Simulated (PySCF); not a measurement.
**Structure from 2D NMR**

Compound of formula C₅H₇BO₂. Correlations simulated from computed shifts and couplings:

HSQC (one-bond C–H):
```csv
δH,δC,"¹J(C,H) (Hz)"
7.04,150.9,178
7.03,150.6,165
6.77,140.2,173
3.35,48.0,133
```

COSY cross peaks (|J| ≥ 2 Hz):
```csv
δH,δH,abs. J (Hz),bonds
7.04,6.77,5.9,3
7.03,6.77,2.4,3
7.03,3.35,2.2,4
```

HMBC (two and three bonds, |J| ≥ 2.5 Hz):
```csv
δH,δC [abs. J in Hz]
7.04,"150.6 [11.7], 147.9 [4.8], 140.2 [4.7], 48.0 [8.8]"
7.03,"150.9 [8.4], 147.9 [6.4], 140.2 [7.0], 48.0 [10.3]"
6.77,"150.9 [3.5], 150.6 [7.1], 147.9 [6.7], 48.0 [9.9]"
3.35,"150.9 [4.0], 150.6 [4.4], 147.9 [3.7], 140.2 [4.1]"
```

Carbons without hydrogens: δ 147.9.

Computed data (PySCF): geometry: PBE0-D3(BJ)/def2-SVP, J: B3LYP/pcJ-1 (spin–dipole term only in couplings to heteroatoms), σ from GIAO-PBE0/pcSseg-1. Rapidly exchanging positions averaged, one conformer, gas phase, non-relativistic.

Scale: ¹H (σ = 31.27 ppm), ¹³C (σ = 184.41 ppm) vs TMS (reference shieldings calculated alike).

Exchangeable hydrogens are left out of these lists, and C,H couplings along chains are those of one rotamer, so weak HMBC peaks may be missing or extra.

Work out the connectivity.

Answers

SMILES OB(O)C1=CC=CC1.

Structure with atom numbers: `[OH:1][B:2]([OH:3])[C:4]1=[CH:5][CH:6]=[CH:7][CH2:8]1`; H(Xn) means a hydrogen on atom n.

1. δC 150.9 is C7, an alkene CH (δH 7.04).
2. δC 150.6 is C5, an alkene CH (δH 7.03).
3. δC 147.9 is C4, a fully substituted alkene carbon.
4. δC 140.2 is C6, an alkene CH (δH 6.77).
5. δC 48.0 is C8, an allylic sp3 CH2 (δH 3.35).
6. HMBC from δH 7.04 reaches the proton-free carbon C4.
7. HMBC from δH 7.03 reaches the proton-free carbon C4.
8. HMBC from δH 6.77 reaches the proton-free carbon C4.
9. HMBC from δH 3.35 reaches the proton-free carbon C4.
10. COSY links 7.04–6.77, 7.03–6.77, 7.03–3.35.

The shifts were computed for this structure.

The OH or NH signal is concentration- and solvent-dependent in practice; the value given is the gas-phase one. A carbon bonded to boron is broadened by the quadrupolar boron nucleus and is often missing from a measured spectrum. Unscaled 3J(H,H) at this level run about 10 % above measured values. Shifts are as computed. Against solution values, carbons near 30 ppm lie about +2 ppm off and those near 130 ppm about +5 ppm. Of 1211 compounds with measured shifts, 218 miss one by over three times the rms of a fit or turn the order of signals round; such compounds aren't used in these exercises.

Wall times with 15 atoms in the input: PBE0/pcSseg-1 NMR shielding, 40 s; B3LYP/pcJ-1 indirect spin-spin coupling, 2.1 min. They ran on one thread of Arm Neoverse N1. The times give a sense of scale, and aren't a controlled comparison. The hosts were shared, so the times are rough.
